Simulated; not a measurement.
Correlation energies from several functionals, in hartree. Species: Au [Xe] 4f14 5d10 6s1; Po4+ [Hg]; He [He]; In2+ [Kr] 4d10 5s1. All-electron calculation, non-relativistic Kohn-Sham, exchange-only LDA, spin-polarised, spherical densities, point nucleus. Program: a radial shooting solver on a logarithmic mesh with Libxc functionals. Every spin shell is full or empty, so the densities are truly spherical. Functionals are evaluated on that one density, not self-consistently.

| functional | Au | Po4+ | He | In2+ |
|---|---|---|---|---|
| PW92 | -8.2009 | -8.5809 | -0.11055 | -4.5638 |
| Chachiyo | -8.1100 | -8.4913 | -0.10753 | -4.5039 |
| PBEsol | -5.4058 | -5.6372 | -0.051251 | -2.8707 |
| LYP | -4.2821 | -4.4363 | -0.043400 | -2.4145 |
| P86 | -5.4250 | -5.6610 | -0.042864 | -2.8710 |
| PW91 | -5.1786 | -5.4111 | -0.044591 | -2.7435 |
| AM05 | -7.7257 | -8.0957 | -0.096127 | -4.2525 |
| OP (B88) | -4.1959 | -4.3586 | -0.050542 | -2.3496 |
| revTPSS | -4.8668 | -5.0767 | -0.045208 | -2.5667 |
| SCAN | -4.8733 | -5.0659 | -0.037539 | -2.5302 |
| r2SCAN | -4.8872 | -5.0818 | -0.037539 | -2.5440 |
| B95 | -5.9777 | -6.3001 | -0.041166 | -3.0966 |
| Tao-Mo | -4.7199 | -4.9319 | -0.028407 | -2.4516 |

Run times: 4 timed runs behind this took 0.05 to 0.29 s of wall time each, on one thread (processor not recorded).
